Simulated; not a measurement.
Problem. These are the eigenvalues of the occupied orbitals of an atom or ion with whole-number occupations (eV). Method: non-relativistic Kohn-Sham, TPSS, spin-polarised, spherical densities, point nucleus; meta-GGA in the generalised Kohn-Sham scheme; computed with a radial shooting solver on a logarithmic mesh with Libxc functionals.

1s down: -129653.3
1s up: -129653.3
2s up: -23052.92
2s down: -23052.89
2p up: -22391.57
2p down: -22391.56
3s up: -6050.354
3s down: -6050.351
3p up: -5718.718
3p down: -5718.714
3d up: -5101.133
3d down: -5101.120
4s up: -1630.774
4s down: -1630.766
4p up: -1470.792
4p down: -1470.782
4d up: -1171.498
4d down: -1171.482
4f up: -752.1313
4f down: -752.1160
5s up: -370.3014
5s down: -370.2743
5p up: -303.5080
5p down: -303.4833
5d up: -184.0397
5d down: -184.0133
6s up: -58.3087
6s down: -57.8599
6p up: -39.3561
5f up: -38.9538
5f down: -38.8533
6p down: -38.8001
6d up: -12.4867
7s up: -10.2615
7s down: -9.8957

Which element is it, and in what charge state? The configuration may be excited. Open shells, if any, are filled with parallel spins first.

Solution. Z = 104, rutherfordium, charge +1: Rf+ in [Rn] 5f14 6d1 7s2. The list shows which subshells hold electrons but not how many an open one holds; the 1s level, -4764.7 hartree, gives Z - s = 97.6 by -(Z - s)^2/2, which with screening narrows Z to a few neighbours, and the depths of the outer levels then fix element, charge and occupations together.

Timing: the run behind this took 0.29 s on one thread (processor not recorded).
